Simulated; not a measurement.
Q: Species: the actinium ion Ac5+. Configuration: [Hg] 6p4. All-electron calculation, scalar-relativistic Kohn-Sham, PBEsol, spin-polarised, spherical densities, point nucleus; open shells are filled with parallel spins first (spin-orbit coupling, left out, can overturn this in heavy ions). Program: a radial shooting solver on a logarithmic mesh with Libxc functionals. Some entries of the table are withheld. Estimate them.

orbital,occ.,eigenvalue (eV),<1/r> (bohr^-1)
1s up,1,-107139.8,116.0
1s down,1,-107139.7,116.0
2s up,1,-19819.67,27.30
2s down,1,-19819.63,27.30
2p up,3,-16645.35,23.15
2p down,3,-16645.28,23.15
3s up,1,-4979.518,10.08
3s down,1,-4979.465,10.08
3p up,3,-4091.044,8.907
3p down,3,-4090.986,8.907
3d up,5,-3282.587,8.296
3d down,5,-3282.532,8.296
4s up,1,-1274.138,4.385
4s down,1,-1274.053,4.385
4p up,3,-983.6512,3.884
4p down,3,-983.5615,3.884
4d up,5,-678.6165,3.506
4d down,5,-678.5177,3.507
4f up,7,-350.3661,3.154
4f down,7,-350.2615,3.155
5s up,1,-311.9643,1.947
5s down,1,-311.7445,1.947
5p up,3,-224.1243,1.682
5p down,3,-223.8997,1.683
5d up,5,-128.8977,1.377
5d down,5,-128.5141,1.381
6s up,1,-87.5864,0.8468
6s down,1,-85.9583,0.8531
6p up,3,-65.1023,0.7084
6p down,1,-63.2397,0.7092
5f up,0,-45.8856,0.8593
5f down,0,-44.6546,0.8720
7s up,0,(1),(2)
7s down,0,(3),(4)

A: 
(1) 7s up eigenvalue (eV): -37.0351
(2) 7s up <1/r> (bohr^-1): 0.4289
(3) 7s down eigenvalue (eV): -36.1899
(4) 7s down <1/r> (bohr^-1): 0.4221

Time and hardware: the calculation behind this took 0.37 s of wall time on one thread (processor not recorded).
